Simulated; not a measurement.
V3+, 20 electrons, occupied as [Ar] 3d2.

Method: non-relativistic Kohn-Sham, BLYP, spin-polarised, spherical densities, point nucleus; open shells are filled with parallel spins first; computed with a radial shooting solver on a logarithmic mesh with Libxc functionals.

Energy parts (eV):
total: -25633.805
kinetic: 25613.885
electron-nucleus: -60080.633
Hartree: 10037.552
exchange-correlation: -1204.608

Orbitals (lengths in bohr, moments of r in powers of bohr; r(max) is where P^2 peaks):
orbital,occ.,eigenvalue (eV),r(max)
1s down,1,-5362.161,0.04410
1s up,1,-5362.152,0.04410
2s up,1,-630.4081,0.2582
2s down,1,-629.5867,0.2581
2p up,3,-537.3288,0.2090
2p down,3,-536.7022,0.2089
3s up,1,-103.4029,0.8214
3s down,1,-101.1257,0.8218
3p up,3,-77.9133,0.8393
3p down,3,-75.6898,0.8401
3d up,2,-37.9944,0.8457
3d down,0,-35.9509,0.8507

The highest occupied level is 3d up at -37.994 eV. The density falls to 0.001 e/bohr^3 at r = 2.79 bohr. The electron density at the nucleus is 8185 e/bohr^3. Summed over all electrons, <r^2> = 13.24 bohr^2, which gives a Langevin (diamagnetic) susceptibility term of -10.5 x 10^-6 cm^3/mol. Virial ratio -V/T = 2.00078.

Cost: the run behind this took 0.15 s on one thread (processor not recorded).
